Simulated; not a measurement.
Task: These are the eigenvalues of the occupied orbitals of an atom or ion with whole-number occupations (hartree). Method: scalar-relativistic Kohn-Sham, PBE, spin-polarised, spherical densities, finite nucleus; Fermi nuclear charge, rms radius of each element as measured or else 0.836 A^(1/3) + 0.57 fm; computed with a radial shooting solver on a logarithmic mesh with Libxc functionals.

1s down: -5572.225
1s up: -5572.225
2s up: -1136.390
2s down: -1136.376
2p up: -917.4780
2p down: -917.4627
3s up: -342.3584
3s down: -341.9762
3p up: -282.8172
3p down: -282.3917
3d up: -239.5005
3d down: -239.1671
4s up: -133.2586
4s down: -132.7100
4p up: -112.9272
4p down: -112.4361
4d up: -96.07731
4d down: -95.59169
4f up: -80.47002
5s up: -65.93456
5s down: -65.76083
5p up: -57.90260
5p down: -57.76787
6s up: -39.30688
6s down: -39.23672

Which element is it, and in what charge state? The configuration may be excited. Open shells, if any, are filled with parallel spins first.

Result: Z = 102, nobelium, charge +40: No40+ in [Xe] 4f6 6s2. The list shows which subshells hold electrons but not how many an open one holds; the 1s level, -5572.2 hartree, gives Z - s = 105.6 by -(Z - s)^2/2, which with screening and relativity narrows Z to a few neighbours, and the depths of the outer levels then fix element, charge and occupations together.

Cost: the calculation behind this took 0.29 s of wall time on one thread (processor not recorded).
